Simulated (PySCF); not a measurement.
H4FGaS, singlet, geometry from GFN2-xTB (such geometries of metal compounds can be far from the true shape).

The PySCF input:
```python
from pyscf import gto, scf, dft, solvent

mol = gto.M(
    atom='''
Ga    0.755697    0.218595   -0.214781
H     1.497124    0.824491    0.986218
H     1.319414   -0.801375   -1.216347
F    -0.444013    1.298334   -0.917527
S    -1.172590   -1.092284    0.889569
H    -1.710337    0.084941    1.214117
H    -1.775242   -1.092974   -0.301127
''',
    basis='6-31g*',
    charge=0,
    spin=0,
    verbose=4,
)

mf = dft.RKS(mol)
mf.xc = 'b3lyp'
mf = mf.PCM()
mf.with_solvent.method = 'IEF-PCM'
mf.with_solvent.eps = 78.3553
mf.with_solvent.vdw_scale = 1.1
mf.kernel()
mf.analyze()
```

### Question
Predict the nuclear repulsion energy from B3LYP/6-31G*, IEF-PCM(water) run with PySCF.

### Answer
268.9497 Eh

### Question
Predict the HOMO energy from B3LYP/6-31G*, IEF-PCM(water).

### Answer
-7.88 eV

### Question
Estimate the total energy that B3LYP/6-31G*, IEF-PCM(water) returns for this input.

### Answer
-2425.0976 Eh

### Question
Give the number of basis functions at the level B3LYP/6-31G*, IEF-PCM(water).

### Answer
72

### Question
What is the computed dipole moment (B3LYP/6-31G*, IEF-PCM(water))?

### Answer
3.84 D
